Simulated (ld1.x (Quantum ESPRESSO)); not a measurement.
**Logarithmic derivatives: astatine, TM**

* Element: astatine (At)
* Generator: ld1.x (Quantum ESPRESSO) 7.5
* Type: norm-conserving Troullier–Martins (Kleinman–Bylander form)
* Functional: PBE
* Relativity: scalar-relativistic
* Frozen core: [Xe] 4f14
* Valence charge: 17
* Reference configuration: 5d10 6s2 6p5
* Partial waves: 6p (bound): rc 2.25 bohr; 5d (bound): rc 1.85 bohr; 6s (bound): rc 1.75 bohr
* Local potential: the s channel
* Core correction: Bessel-smoothed model core, default radius (core density twice the valence density)

The phase is arctan(r·u′/u) with u = r·R(r), unwrapped; energies in Ry, scanned from -5 to 5 Ry. A pole is an energy at which the radial function vanishes at the test radius. The pseudo phase is shifted by a multiple of π to meet the all-electron one at the reference energy, and phase errors are pseudo minus all-electron; the curves can meet again beyond the range given. Levels narrower than the energy grid can be missing from the lists of poles.

Q: For each channel, where are the poles, and over which energies does the pseudopotential scatter like the atom?

A:

| channel | radius (bohr) | reference energy (Ry) | poles, all-electron | poles, pseudo | unbroken range about the reference energy with phases within 0.05 rad | phase error 1 Ry above the reference energy (rad) |
| --- | --- | --- | --- | --- | --- | --- |
| s | 2.46 | -1.42 | -0.25 | -0.26 | below 2.4 | -0.002 |
| p | 2.46 | -0.49 | 1.76 | 1.66 | below 3.6 | -0.004 |
| d | 2.46 | -2.91 | -2.82, 4.85 | -2.82 | below 0.3 | +0.003 |

Phases in the p channel:

```tsv
E (Ry)	all-electron	pseudo
-5.00	1.363	1.361
-4.74	1.355	1.354
-4.48	1.347	1.345
-4.22	1.337	1.335
-3.96	1.326	1.324
-3.70	1.314	1.312
-3.44	1.299	1.297
-3.18	1.282	1.280
-2.92	1.261	1.258
-2.66	1.235	1.233
-2.40	1.203	1.200
-2.14	1.161	1.158
-1.88	1.103	1.100
-1.62	1.020	1.017
-1.36	0.892	0.889
-1.10	0.677	0.674
-0.84	0.297	0.295
-0.58	-0.267	-0.268
-0.32	-0.767	-0.767
-0.06	-1.066	-1.068
0.20	-1.238	-1.241
0.46	-1.345	-1.349
0.72	-1.417	-1.422
0.98	-1.469	-1.476
1.24	-1.510	-1.518
1.50	-1.543	-1.552
1.76	-1.570	-1.581
2.02	-1.595	-1.608
2.28	-1.616	-1.632
2.54	-1.637	-1.656
2.80	-1.657	-1.681
3.06	-1.677	-1.706
3.32	-1.697	-1.734
3.58	-1.719	-1.767
3.84	-1.743	-1.806
4.10	-1.769	-1.856
4.36	-1.800	-1.923
4.62	-1.838	-2.022
4.88	-1.885	-2.181
```

The calculation behind this needed 1.9 s (wall time) on one thread (processor not recorded).
